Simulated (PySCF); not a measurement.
**Basis-set dependence of excited states**

C2H4BBrF2.
Bonds: F1–B2, B2–F3, B2–C4, C4–C5, C5–Br6. Hydrogens: H7, H8 on C4; H9, H10 on C5.

TDDFT with PBE0 (PySCF), vertical singlets, core orbitals frozen in the response, spherical d and f functions. One conformer (not necessarily the lowest) at the PBE0-D3(BJ)/def2-SVP geometry, without solvent, vibrations or thermal averaging. Relativistic effects, spin–orbit coupling among them, are left out although an element past zinc is present.

```csv
basis,functions,diffuse,S1 (eV),S2 (eV),S3 (eV),S4 (eV),S5 (eV),LUMO (eV),α (au)
6-31G*,110,no,6.34,6.38,7.40,7.46,8.57,0.08,46.6
def2-SVP,122,no,6.36,6.43,7.14,7.17,8.34,0.05,46.7
def2-SVPD,179,yes,6.13,6.19,7.03,7.06,7.27,-0.43,60.4
aug-cc-pVDZ,187,yes,6.12,6.17,6.87,6.94,7.01,-0.52,60.2
def2-TZVP,227,no,6.25,6.30,7.10,7.14,7.63,-0.21,56.0
def2-TZVPD,284,yes,6.11,6.16,7.02,7.06,7.10,-0.47,61.3
```

Question: How much do these states and the polarisability depend on the basis?

Answer: States are compared by their number. Against the largest diffuse basis here (def2-TZVPD, itself not a converged limit), sets without diffuse functions differ by up to 0.25 eV in S1 and 1.46 eV in S5; the smaller diffuse sets differ by up to 0.02 and 0.17 eV. State by state, the largest deviation of a set without diffuse functions is S1 0.25, S2 0.26, S3 0.38, S4 0.40, S5 1.46 eV. The same number needn't mean the same state in each row. Against def2-TZVPD the polarisability deviates by -24% in 6-31G*, -24% in def2-SVP, -1% in def2-SVPD, -2% in aug-cc-pVDZ, -9% in def2-TZVP.

Without π bonds the low states may be Rydberg-like; a valence basis with one diffuse set may place them up to an eV too high.

Wall time of the runs with 10 atoms in the input: TDDFT PBE0/6-31G*, 8.4 s; TDDFT PBE0/def2-SVP, 9.4 s; TDDFT PBE0/aug-cc-pVDZ, 17 s; TDDFT PBE0/def2-TZVP, 23 s; TDDFT PBE0/def2-SVPD, 72 s; TDDFT PBE0/def2-TZVPD, 83 s. They ran on one thread of Arm Neoverse V2 or Intel Xeon 6975P-C. The times give a sense of scale, and aren't a controlled comparison. The hosts were shared, so the times are rough.
